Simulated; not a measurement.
Problem. Charge is removed step by step from the 3p down level of Tb2+, starting from [Ne] 3s2 3p(up 3, down 3) 3d10 4s2 4p6 4d10 4f9 5s2 5p6. Calculated with a radial shooting solver on a logarithmic mesh with Libxc functionals: scalar-relativistic Kohn-Sham, PBEsol, spin-polarised, spherical densities, finite nucleus; open shells are filled with parallel spins first (spin-orbit coupling, left out, can overturn this in heavy ions); Fermi nuclear charge, rms radius 5.06 fm. At the starting occupation the eigenvalue is -1623.0 eV. Estimate the energy to remove one whole electron from this level, the eigenvalue at the end, and how far E(n) bends from a straight line.

Solution. Delta-SCF 1643.7 eV; final eigenvalue -1669.2 eV; the deviation from the straight line is -5.786 eV at 0.5 electron removed, the largest on the grid computed. Slater's transition state (half an electron removed) gives 1645.6 eV. Integrating minus the eigenvalue over the occupation (Janak's theorem) gives 1645.8 eV. In this scalar-relativistic scheme the density is built from large components alone, so the theorem holds only approximately. The mean slope of the eigenvalue, de/dn, is 46.2 eV per electron.

Timing: 11 timed runs behind this took 0.26 to 0.28 s of wall time each (median 0.27 s), on one thread (processor not recorded).
